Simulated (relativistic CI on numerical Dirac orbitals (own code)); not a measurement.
## Electric-dipole transitions in Cn⁵¹⁺

Calculated at this level of theory: Dirac-Coulomb-Breit CI, separate exchange-only KLI orbitals for each configuration, QED by a radiative potential, unscaled Slater integrals (own radial code, finite nucleus).

Configuration list (outside the closed core [Kr]): 4d10 4f14 5s, 4d10 4f14 5p, 4d10 4f14 5d, 4d10 4f13 5s2, 4d10 4f14 5f, 4d10 4f14 5g, 4d10 4f12 5s 5p2, 4d10 4f13 5s 5p, 4d10 4f13 5p2, 4d10 4f12 5s2 5p, 4d10 4f12 5s 5d2, 4d9 4f14 5s2, 4d10 4f13 5p 5d, 4d10 4f14 6s, 4d10 4f13 5s 5d, 4d10 4f12 5s2 5d. Levels of other configurations are missing.

```
λ vac (Å)                         Lower                          Upper   A (s⁻¹)        gf  Branching (%)
   23.288     4d10 4f13 5s2 2F°_7/2 [4]       4d9 4f14 5s2 2D_5/2 [50]  6.94e+12  3.39e+00           95.6
   26.818    4d10 4f13 5s 5p 4D_7/2 [6]   4d10 4f13 5s 5d 4F°_7/2 [74]  4.09e+12  3.53e+00           66.0
   26.922    4d10 4f13 5s 5p 4D_7/2 [6]   4d10 4f13 5s 5d 2H°_9/2 [71]  3.29e+12  3.58e+00           54.1
   27.036    4d10 4f13 5s 5p 2G_7/2 [8]   4d10 4f13 5s 5d 2G°_9/2 [78]  3.54e+12  3.88e+00           50.5
   27.086    4d10 4f13 5p2 2F°_7/2 [16]   4d10 4f13 5p 5d 2F_7/2 [146]  8.24e+12  7.25e+00           97.5
   27.198   4d10 4f13 5s 5p 2G_7/2 [11]   4d10 4f13 5s 5d 2H°_9/2 [88]  6.92e+12  7.68e+00           99.0
   27.199    4d10 4f13 5s 5p 2G_9/2 [7]  4d10 4f13 5s 5d 2H°_11/2 [75]  6.44e+12  8.57e+00           99.1
   27.237    4d10 4f13 5p2 2F°_7/2 [16]   4d10 4f13 5p 5d 2G_9/2 [145]  7.92e+12  8.81e+00           97.5
   27.250    4d10 4f13 5p2 2F°_5/2 [17]   4d10 4f13 5p 5d 2G_7/2 [157]  7.91e+12  7.05e+00           97.3
   27.508      4d10 4f14 5p 2P°_1/2 [2]       4d10 4f14 5d 2D_3/2 [14]  5.71e+12  2.59e+00           98.6
   30.822    4d10 4f13 5s 5p 4D_7/2 [6]     4d10 4f13 5p2 4F°_9/2 [36]  2.77e+12  3.94e+00           70.4
   30.850     4d10 4f13 5s2 2F°_7/2 [4]    4d10 4f13 5s 5p 2F_7/2 [25]  5.32e+12  6.07e+00          100.0
   30.867     4d10 4f13 5s2 2F°_5/2 [5]    4d10 4f13 5s 5p 2F_5/2 [35]  5.31e+12  4.55e+00           99.6
   31.033     4d10 4f13 5s2 2F°_5/2 [5]    4d10 4f13 5s 5p 2G_7/2 [34]  5.20e+12  6.01e+00           99.9
   31.062     4d10 4f13 5s2 2F°_7/2 [4]    4d10 4f13 5s 5p 2G_9/2 [24]  5.24e+12  7.59e+00          100.0
   31.167     4d10 4f13 5s2 2F°_7/2 [4]    4d10 4f13 5s 5p 2D_5/2 [23]  4.44e+12  3.88e+00          100.0
   31.291    4d10 4f13 5s 5p 2G_9/2 [7]    4d10 4f13 5p2 2H°_11/2 [38]  2.62e+12  4.61e+00           97.0
   31.481       4d10 4f14 5s 2S_1/2 [1]       4d10 4f14 5p 2P°_3/2 [3]  3.79e+12  2.25e+00          100.0
   55.237  4d10 4f13 5s 5p 4G_11/2 [18]  4d10 4f13 5s 5d 4H°_13/2 [93]  1.07e+12  6.83e+00          100.0
   56.734      4d10 4f14 5p 2P°_3/2 [3]       4d10 4f14 5d 2D_5/2 [15]  1.02e+12  2.95e+00           99.7
```

Terms are leading LS components. Brackets give the number of a level in order of energy, since labels repeat. The list gives strong lines, with weight on those to low levels, without lines whose two gauges differ by over a factor of 2.5, among the lowest 200 of 1620 levels, so that lines to higher ones, which can be the strongest, are missing. Levels whose partners in the same complex of configurations lie outside the list can be far off, and so can their lines. Rates are taken at the computed energies, electric ones in the length gauge.

At this charge energies of transitions that change n are usually good to better than 1 %, and those within a shell (Δn = 0) to a few per cent.

LS names give the leading component of a level, which can be under half, so a name can repeat, a term be missing and a line seem to break the LS rules.

Cost: the run behind this took 1.9 s (wall time) on one thread (processor not recorded).
